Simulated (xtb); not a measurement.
xtb input:

```bash
xtb mol.xyz --gfn 1 --sp --chrg -1 --uhf 0
```
mol.xyz:
```
5

C      1.58735532     1.00250970     0.74862223
C      0.60003846     0.34711470     0.36065882
C     -0.51716083    -0.45249610     0.06311566
O     -1.14520493    -0.53716195    -0.99400345
H     -0.85975827    -1.08547426     0.91764740
```

**Question.** What final total energy does it print?

**Answer.** -11.65068 Eh (GFN1-xTB).

It need not be the lowest isomer of its formula. Whether it binds its extra electron was not tested at this geometry.
